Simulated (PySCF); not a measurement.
An unknown gives this computed stick spectrum. The calculation used TDDFT PBE0/def2-SVPD, vertical, gas phase, core orbitals frozen in the response in PySCF. Geometries: GFN2-xTB, one conformer each.

```json
{"state": "S1", "ν̃ (cm⁻¹)": "42210", "f": "0.0013", "main configurations (H = HOMO, L = LUMO)": "H→L+1 (60%), H-1→L (40%)"}
{"state": "S2", "ν̃ (cm⁻¹)": "45630", "f": "0.238", "main configurations (H = HOMO, L = LUMO)": "H→L (87%), H-1→L+1 (10%)"}
{"state": "S3", "ν̃ (cm⁻¹)": "52870", "f": "0.0000", "main configurations (H = HOMO, L = LUMO)": "H-2→L (94%)"}
{"state": "S4", "ν̃ (cm⁻¹)": "53540", "f": "0.345", "main configurations (H = HOMO, L = LUMO)": "H-1→L (58%), H→L+1 (38%)"}
{"state": "S5", "ν̃ (cm⁻¹)": "55680", "f": "0.522", "main configurations (H = HOMO, L = LUMO)": "H-1→L+1 (78%), H-3→L (10%)"}
{"state": "S6", "ν̃ (cm⁻¹)": "57150", "f": "0.0000", "main configurations (H = HOMO, L = LUMO)": "H→L+3 (90%)"}
```

Triplets computed (Tamm–Dancoff): 3.76, 4.56 eV.

Orbital energies (eV): HOMO-3 -10.23, HOMO-2 -9.87, HOMO-1 -8.52, HOMO -7.85, LUMO -1.68, LUMO+1 -1.29, LUMO+2 0.52.

Question: Which candidate is it? All have the formula C7H4FN.
A. `N#C/C=C1/C=CC=C1F`
B. `N#C/C=C1C=CC/1=C\F`
C. `N#CC1=C[C@H]2[C@@H]3[C@H]2[C@]13F`
D. `N#Cc1ccc(F)cc1`

Answer: D. Its S1, at 5.23 eV, is the highest among the candidates; the nearest of the others has S1 at 4.97 eV. S1 is HOMO→LUMO+1 (60%), HOMO-1→LUMO (40%). Löwdin shares by element: HOMO carbon 35% or more, nitrogen 14%, fluorine 9% (atoms not listed hold the other 41%); LUMO carbon 45% or more, nitrogen 12% (atoms not listed hold the other 43%). At the same level the other candidates give, for their lowest levels:
- `N#CC1=C[C@H]2[C@@H]3[C@H]2[C@]13F`: 4.97 eV (f 0.136); 5.42 eV (f 0.000); 6.31 eV (f 0.109); 6.38 eV (f 0.001); 6.52 eV (f 0.001); T1 2.96 eV; HOMO -7.37, LUMO -1.74 eV
- `N#C/C=C1C=CC/1=C\F`: 3.97 eV (f 0.012); 5.04 eV (f 0.194); 5.66 eV (f 0.374); 6.03 eV (f 0.000); 6.13 eV (f 0.447); T1 2.79 eV; HOMO -7.37, LUMO -2.23 eV
- `N#C/C=C1/C=CC=C1F`: 2.47 eV (f 0.002); 4.80 eV (f 0.555); 5.08 eV (f 0.000); 5.72 eV (f 0.000); 6.20 eV (f 0.001); T1 1.62 eV; HOMO -6.94, LUMO -3.32 eV

Cost: 4 timed runs behind this (TDDFT PBE0/def2-SVPD; inputs of 13 atoms) needed 28 to 43 s of wall time each, on one thread of various AMD EPYC and Arm Neoverse processors. The hosts were shared with other jobs, which can slow a run.
